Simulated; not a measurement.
Reactions of trichlorosilane.

Program: an electronic-structure code. Geometries: PBE0-D4/def2-TZVP. ΔE: electronic, gas phase. CCSD(T)/CBS is the MP2 limit (def2-TZVPP, def2-QZVPP) plus CCSD(T) − MP2 in def2-TZVPP, frozen cores. Small cases extrapolate CCSD(T) itself. Functionals use def2-TZVPP. Open shells (•) are unrestricted, without spin–orbit coupling. Spin–orbit coupling would lower the free atoms: a little for Cl, F, Si. Bonds to Ge are less sure, by a few kJ/mol each and by 10 to 20 or more in all where they break to atoms, as the def2 sets lack core-valence functions. Scalar relativity is left out up to krypton. One conformer a species, not always the lowest.

| reaction | ωB97X-V (kJ/mol) |
| --- | --- |
| trichlorosilane + silanol → `[SiH3]O[SiH](Cl)Cl` + HCl | -33 |
| trichlorosilane + H₂ → dichlorosilane + HCl | 75 |
| trichlorosilane + `S[SiH2]Cl` → `Cl[SiH2]S[SiH](Cl)Cl` + HCl | 34 |
| trichlorosilane + `O[SiH](O)C[SiH](O)Cl` → `O[SiH](O)C[SiH](Cl)Cl` + `O[SiH](Cl)Cl` | 3 |
| trichlorosilane + `[NH2][GeH2][Cl]` → `[Cl][GeH2][NH][SiH](Cl)Cl` + HCl | 24 |
| trichlorosilane → 3 Cl• + H• + Si• | 1568 |
| trichlorosilane + F• → `Cl[Si](Cl)Cl`• + H–F | -171 |
| trichlorosilane + `C=C[SiH2]S` → `C=C[SiH2]S[SiH](Cl)Cl` + HCl | 26 |
| trichlorosilane → H• + `Cl[Si](Cl)Cl`• | 405 |
| trichlorosilane + CH₃SH → `CS[SiH](Cl)Cl` + HCl | 31 |

Q: Give the CCSD(T)/CBS values in the same order. (Best estimate.)

A: the program gave: -35, 77, 31, 3, 21, 1568, -186, 23, 410, 28 kJ/mol.

Largest T1 diagnostic: 0.012, for `Cl[Si](Cl)Cl`•.

Extrapolated directly: trichlorosilane → 3 Cl• + H• + Si•.

Wall-clock times of runs on species here (2 to 14 atoms): PBE0-D4/def2-TZVPP single point (19 runs), 0.05 to 13 s each on 2 to 4 threads, plus one NVIDIA H100 GPU for 5 of the runs; PBE0-D4/def2-TZVP vibrational analysis (13 runs), 0.15 s to 8.4 min each on 2 to 4 threads. They ran on various AMD EPYC, Arm Neoverse and Intel Xeon processors (where recorded). Some hosts and some GPUs were shared with other jobs. The program was a development build.
